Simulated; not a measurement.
Question: The mean radii <r> (bohr) of the occupied orbitals of an atom or ion are listed with their occupations. All-electron calculation, scalar-relativistic Kohn-Sham, BLYP, spin-polarised, spherical densities, finite nucleus; Fermi nuclear charge, rms radius of each element as measured or else 0.836 A^(1/3) + 0.57 fm. Program: a radial shooting solver on a logarithmic mesh with Libxc functionals.

orbital  occ.       <r>
1s          2  0.009809
2s          2   0.04119
2p          6   0.04155
3s          2    0.1076
3p          6    0.1173
3d         10    0.1083
4s          2    0.2295
4p          6    0.2577
4d         10    0.2663
4f         14    0.2527
5s          2    0.4530
5p          6    0.5246
5d         10    0.5921
6s          2    0.9271
5f         14    0.7095
6p          6     1.166
7s          2     2.473
6d         10     1.757

Name the element and its charge. Open shells, if any, are filled with parallel spins first.

Answer: Z = 112, copernicium, charge 0: Cn in [Rn] 5f14 6d10 7s2. The 1s radius gives Z: for a bare nucleus <r> = (2 gamma + 1)/(2Z) with gamma = sqrt(1 - (Z/c)^2), 0.009609 bohr for Z = 112, and screening makes it slightly larger (0.009809 here). The occupations add up to 112, and the charge is Z minus that.

Cost: the calculation behind this took 0.5 s of wall time on one thread (processor not recorded).
